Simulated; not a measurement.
The mean radii <r> (bohr) of the occupied orbitals of an atom or ion are listed with their occupations. All-electron calculation, Dirac Kohn-Sham, LB94 model potential, spin-unpolarised, spherical densities, finite nucleus; Fermi nuclear charge, rms radius of each element as measured or else 0.836 A^(1/3) + 0.57 fm. Program: a radial shooting solver on a logarithmic mesh with Libxc functionals.

| orbital | occ. | <r> |
|---|---|---|
| 1s1/2 | 2 | 0.01299 |
| 2s1/2 | 2 | 0.05315 |
| 2p1/2 | 2 | 0.04273 |
| 2p3/2 | 4 | 0.05305 |
| 3s1/2 | 2 | 0.1305 |
| 3p1/2 | 1 | 0.1210 |

Name the element and its charge. Open shells, if any, fill j = l - 1/2 first.

Answer. Z = 95, americium, charge +82: Am82+ in [Ne] 3s2 3p1. The 1s radius gives Z: for a bare nucleus <r> = (2 gamma + 1)/(2Z) with gamma = sqrt(1 - (Z/c)^2), 0.01285 bohr for Z = 95, and screening makes it slightly larger (0.01299 here). The occupations add up to 13, and the charge is Z minus that.

The calculation behind this took 0.03 s of wall time on one thread (processor not recorded).
